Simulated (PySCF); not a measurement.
**Two-component Hartree-Fock for No⁹⁷⁺ (nobelium, charge +97)**

Start: [He] 2s2 2p1; 2p3/2 filled at m_j = +3/2. Calculated with PySCF 2.14 in an uncontracted even-tempered set (16 s from 110 bohr⁻², ratio 2.4; 14 p from 140 bohr⁻², ratio 2.4; 5 d from 450 bohr⁻², ratio 2.6; 4 f from 670 bohr⁻², ratio 2.6): generalised Hartree-Fock with the X2C-1e Hamiltonian and a Gaussian nucleus; one run each with spin-orbit coupling (SO) screened by Boettger's factors, then bare. This is a chosen level, not necessarily the ground level.

```
spinor shell  electrons  ε, screened SO (eV)  ε, bare SO (eV)  weight of nominal j (bare SO)  rms radius, bare SO (bohr)
       1s1/2          2            -164406.2        -164407.0                          1.000                      0.0128
       2s1/2          2             -41679.1         -41679.4                          1.000                      0.0509
       2p3/2          1             -34340.0         -34310.5                          1.000                      0.0518
```

```
   quantity   screened SO       bare SO
E (hartree)  -16721.73358  -16720.64996
        M_J           3/2           3/2
       ⟨J²⟩         3.750         3.750
       ⟨L²⟩         2.000         2.000
       ⟨S²⟩         0.750         0.750
```

Each row is a mean over spinors that exchange with the open shell spreads, by up to 101.53 eV (2s1/2).

Breit and QED terms are absent; they matter most for the inner s and p1/2 levels.

Densities and radii are taken from the X2C orbitals without a picture-change correction, which distorts them close to the nucleus.
